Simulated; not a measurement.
Consider the formal hydrolysis of a C–C bond: `CCCCCCC=O` + H₂O → `O=CCCO` + `CCCC`.

Computed with an electronic-structure code on PBE0-D4/def2-TZVP structures; ΔE is electronic, products minus reactants. CBS: MP2 limit from def2 TZ/QZ plus the TZ coupled-cluster correction, frozen cores. This one scheme is used for every species. DFT in def2-TZVPP. One conformer a species, not always the lowest.

`CCCCCCC=O`:

Cartesian coordinates in Å:
```
C 0.856 -2.708 -1.531
C 0.110 -1.387 -1.603
C -0.118 -0.760 -0.237
C -0.855 0.567 -0.311
C -1.197 1.176 1.043
C 0.022 1.490 1.911
C 0.921 2.486 1.247
O 2.083 2.313 0.999
H 0.306 -3.439 -0.932
H 1.840 -2.579 -1.070
H 1.008 -3.138 -2.523
H -0.856 -1.535 -2.098
H 0.668 -0.683 -2.231
H 0.852 -0.623 0.254
H -0.686 -1.457 0.393
H -1.784 0.430 -0.875
H -0.254 1.277 -0.894
H -1.772 2.097 0.890
H -1.853 0.497 1.597
H 0.600 0.596 2.150
H -0.318 1.936 2.854
H 0.425 3.444 0.968
```

H₂O:

Cartesian coordinates in Å:
```
O -0.288 -0.230 0.125
H 0.634 -0.250 0.392
H -0.346 0.480 -0.517
```

`O=CCCO`:

Cartesian coordinates in Å:
```
O -1.829 -1.720 -0.670
C -1.021 -1.160 0.014
C -0.742 0.317 -0.025
C 0.717 0.626 0.216
O 1.448 0.053 -0.847
H -0.425 -1.726 0.767
H -1.086 0.721 -0.979
H -1.340 0.777 0.772
H 1.028 0.202 1.183
H 0.865 1.711 0.267
H 2.385 0.199 -0.698
```

`CCCC`:

Cartesian coordinates in Å:
```
C 1.124 -1.447 -0.657
C -0.133 -0.714 -0.223
C 0.133 0.714 0.224
C -1.124 1.448 0.656
H 1.851 -1.499 0.159
H 0.906 -2.470 -0.972
H 1.607 -0.937 -1.495
H -0.616 -1.262 0.595
H -0.857 -0.704 -1.046
H 0.618 1.261 -0.593
H 0.856 0.703 1.049
H -1.610 0.937 1.492
H -1.849 1.501 -0.161
H -0.906 2.470 0.973
```

```tsv
level	ΔE (kJ/mol)
PBE0-D4	43.7
HF/def2-QZVPP	25.0
```

**Question.** What does CCSD(T)/CBS give? (Best estimate.)

**Answer.** The program gave: +51.6 kJ/mol. The listed levels differ from it by -7.9, -26.6 kJ/mol.

Largest T1 diagnostic among the species: 0.013.

From PBE to PBE0 (25 % exact exchange), in def2-TZVPP and without D4, ΔE moves by +3.5 kJ/mol. The D4 term adds +11.4 kJ/mol with B3LYP and +7.1 kJ/mol with PBE0; it sums over pairs of atoms, weighted by their polarisabilities, and B3LYP, whose exchange is more repulsive, gets the larger term. In def2-TZVPP, CCSD(T) changes the Hartree–Fock value by +23.5 kJ/mol (the triples alone add +2.6 kJ/mol) and MP2 changes it by +30.7 kJ/mol.

CCSD(T)/CBS has its own doubt, a few kJ/mol and more with outer-core shells, so smaller differences from it don't rank the levels.

B3LYP here is the variant with VWN-RPA as its local correlation; programs differ in this.

Wall times of runs on species here (3 to 22 atoms): CCSD(T)/def2-QZVPP single point, 1.4 s on 2 threads; PBE0-D4/def2-TZVPP single point (4 runs), 0.2 to 4.2 s each on 2 to 4 threads, plus one NVIDIA H100 GPU for one of the runs; MP2/def2-QZVPP single point (3 runs), 3.5 to 19 s each on 2 to 4 threads, plus one NVIDIA H100 GPU for 2 of the runs; CCSD(T)/def2-TZVPP single point (4 runs), 0.3 s to 2.1 min each on 2 to 4 threads, plus one NVIDIA H100 GPU for 2 of the runs; PBE0-D4/def2-TZVP relaxation (4 runs), 0.8 to 34 s each on 2 to 4 threads, plus one NVIDIA H100 GPU for one of the runs; PBE0-D4/def2-TZVP vibrational analysis (2 runs), 0.8 s to 3.1 min each on 2 threads. They ran on AMD EPYC 7R13 or Arm Neoverse V2 (where recorded). Some hosts and some GPUs were shared, and the program was a development build.
